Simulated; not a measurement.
Polarisabilities and homonuclear dispersion coefficients (atomic units). Calculated with a radial shooting solver on a logarithmic mesh with Libxc functionals: scalar-relativistic Kohn-Sham, LDA (Slater exchange, VWN5 correlation), spin-unpolarised, spherical densities, finite nucleus; Fermi nuclear charge, rms radius of each element as measured or else 0.836 A^(1/3) + 0.57 fm. Response by self-consistent Sternheimer equations with the Hartree and adiabatic LDA kernel, the relativistic mass of each level held fixed and spin-orbit coupling left out. For heavy and open-shell atoms this level of theory can miss by tens of per cent. "Uncoupled" leaves out the induced potential. Quadrupole and octupole values are given only where no p, d or f shell is open.

| species | configuration | alpha1 (bohr^3) | alpha1, uncoupled | alpha2 (bohr^5) | alpha3 (bohr^7) | C6 | C8 | recommended alpha1 |
|---|---|---|---|---|---|---|---|---|
| In+ | [Kr] 4d10 5s2 | 22.76 | 43.77 | 119.1 | 1191 | 155.4 | 4654 | - |
| Lu | [Xe] 4f14 5d1 6s2 | 138.6 | 302.8 | - | - | 1572 | - | 137 +/- 7 |
| Cd3+ | [Kr] 4d9 | 3.841 | 5.756 | - | - | 17.27 | - | - |
| Db | [Rn] 5f14 6d3 7s2 | 80.16 | 168.0 | - | - | 1010 | - | 42 +/- 4 |
| Xe2+ | [Kr] 4d10 5s2 5p4 | 12.76 | 21.42 | - | - | 91.78 | - | - |
| Rb | [Kr] 5s1 | 280.5 | 352.0 | 7767 | 282900 | 3888 | 601600 | 319.8 +/- 0.3 |
| Os2+ | [Xe] 4f14 5d6 | 11.75 | 18.40 | - | - | 75.86 | - | - |
| Eu | [Xe] 4f7 6s2 | 163.6 | 329.8 | - | - | 2529 | - | 184 +/- 20 |

Recommended values: Schwerdtfeger and Nagle, table of static dipole polarisabilities (2023 update), measured or computed.

Beside tabulated values, note that spin-unpolarised runs miss the spin-polarisation part of the exchange energy of open shells.

Time and hardware: 8 timed runs behind this needed 0.94 to 6.2 s of wall time each (median 1.7 s), on one thread (processor not recorded).
